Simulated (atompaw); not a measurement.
## How hard is this Th PAW (atompaw) potential?

| Property | Result |
| --- | --- |
| Element | Th |
| Generator | atompaw 4.2.0.5 |
| Type | PAW |
| Functional | PBE |
| Relativity | scalar-relativistic |
| Frozen core | [Xe] 4f14 5d10 |
| Valence charge | 12 |
| Reference configuration | 5f0 6s2 6p6 6d2 7s1.5 7p0 (charge +0.5) |
| Partial waves | 6s (bound): rc 2.35 bohr; 7s (bound): rc 3.00 bohr; 6p (bound): rc 2.60 bohr; 7p (bound, empty): rc 3.00 bohr; 6d (bound): rc 3.00 bohr; 6d channel at 0.9 Ry: rc 3.00 bohr; 5f (bound, empty): rc 3.00 bohr; 5f channel at 2.7 Ry: rc 1.45 bohr |
| Local potential | troulliermartins scheme with l = 4 at 0.5 Ry, radius 2.85 bohr |
| Core correction | smooth core density matched at 2.85 bohr |
| Augmentation charge | sinc compensation charge, radius 2.75 bohr; PAW radius 3.00 bohr; waves and projectors: custom polynom2 7 10 vanderbiltortho |

The pseudo-atom Hamiltonian at the reference potential is diagonalised in spherical Bessel functions j_l(qr) that vanish at 20 bohr, with q² up to the cutoff. All-electron valence levels (Ry): 6s -3.5846, 7s -0.5046, 6p -1.9265, 7p -0.2416, 6d -0.4242, 5f -0.4905.

Task: How do the lowest levels (Ry) of each channel move with the cutoff, and are there ghosts?

Result:

```tsv
cutoff (Ry)	s #1	s #2	p #1	p #2	p #3	d #1	f #1	f #2	Σ f·Δε (mRy)
8	-3.5752	-0.5040	-1.8787	-0.2396	-0.0353	-0.4116	-0.4737	0.0138	331.6
10	-3.5790	-0.5042	-1.9027	-0.2409	-0.0356	-0.4190	-0.4745	0.0137	164.9
15	-3.5840	-0.5044	-1.9215	-0.2412	-0.0357	-0.4226	-0.4872	0.0136	34.9
18	-3.5843	-0.5045	-1.9218	-0.2414	-0.0357	-0.4231	-0.4880	0.0135	31.6
25	-3.5844	-0.5046	-1.9253	-0.2415	-0.0358	-0.4238	-0.4895	0.0134	8.2
30	-3.5845	-0.5046	-1.9255	-0.2415	-0.0358	-0.4239	-0.4899	0.0134	6.9
35	-3.5845	-0.5046	-1.9259	-0.2415	-0.0358	-0.4241	-0.4901	0.0134	4.0
45	-3.5846	-0.5046	-1.9263	-0.2415	-0.0358	-0.4242	-0.4904	0.0133	1.8
50	-3.5846	-0.5046	-1.9263	-0.2415	-0.0358	-0.4242	-0.4904	0.0133	1.5
60	-3.5846	-0.5046	-1.9264	-0.2416	-0.0358	-0.4242	-0.4905	0.0133	0.6
70	-3.5846	-0.5046	-1.9264	-0.2416	-0.0358	-0.4242	-0.4905	0.0133	0.5
400	-3.5846	-0.5046	-1.9265	-0.2416	-0.0358	-0.4242	-0.4905	0.0133	0.0
```

Result: no extra level below or beside the all-electron valence levels (s, p, d, f tested); 10 mRy is reached at 25 Ry and 1 mRy at 55 Ry.

Cost: the atompaw run behind this took 18 s on one thread (processor not recorded).
